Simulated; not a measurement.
Geometry optimisation, RHF/def2-SVP.

Input:

```yaml
crystal:
  periodic: [false, false, false]
  atoms:
    - { symbol: C, position_ang: [0.2321, 0.661, -0.9437] }
    - { symbol: C, position_ang: [-0.2037, -0.4047, 0.014] }
    - { symbol: S, position_ang: [-0.92816, 0.30931, 1.45079] }
    - { symbol: As, position_ang: [-2.08902, -0.82244, -0.16482] }
    - { symbol: H, position_ang: [0.3472, 0.2657, -1.9822] }
    - { symbol: H, position_ang: [-0.6406, 1.4629, -1.0127] }
    - { symbol: H, position_ang: [1.1389, 1.2263, -0.6284] }
    - { symbol: H, position_ang: [0.47636, -1.2, 0.21845] }
    - { symbol: H, position_ang: [-1.89771, -2.23455, 0.60111] }
basis:
  gaussian: { orbitals: def2-SVP }
hamiltonian:
  xc: hf
relax:
  f_tol: 0.015
  max_steps: 40
```

Launched with:

```bash
$ dft run input.yaml --threads 1 --pin off --max-ram 2048MiB --backend cpu --events-out ev --progress --plain --runs-dir out
```

Task: Where does it end, and by what steps?

Result: It converged. After 6 steps the energy has fallen by 0.504 eV; As4 moved furthest, 0.19 Å.

```json
{"step": "0", "energy less start (eV)": "0.0000", "largest force component (eV/Å)": "2.160", "accepted": "yes"}
{"step": "1", "energy less start (eV)": "-0.4119", "largest force component (eV/Å)": "0.627", "accepted": "yes"}
{"step": "2", "energy less start (eV)": "-0.4919", "largest force component (eV/Å)": "0.260", "accepted": "yes"}
{"step": "3", "energy less start (eV)": "-0.5006", "largest force component (eV/Å)": "0.203", "accepted": "yes"}
{"step": "4", "energy less start (eV)": "-0.5040", "largest force component (eV/Å)": "0.035", "accepted": "yes"}
{"step": "5", "energy less start (eV)": "-0.5043", "largest force component (eV/Å)": "0.022", "accepted": "yes"}
{"step": "6", "energy less start (eV)": "-0.5045", "largest force component (eV/Å)": "0.004", "accepted": "yes"}
```

```xyz
9
Properties=species:S:1:pos:R:3
C 0.217 0.714 -0.990
C -0.248 -0.333 -0.002
S -0.971 0.241 1.560
As -2.132 -0.879 0.009
H 0.443 0.256 -1.955
H -0.540 1.483 -1.140
H 1.124 1.204 -0.628
H 0.450 -1.152 0.139
H -1.908 -2.270 0.561
```

Run time: 20 s on 1 thread of Arm Neoverse V2 (shared host), peak memory 0.22 GiB.
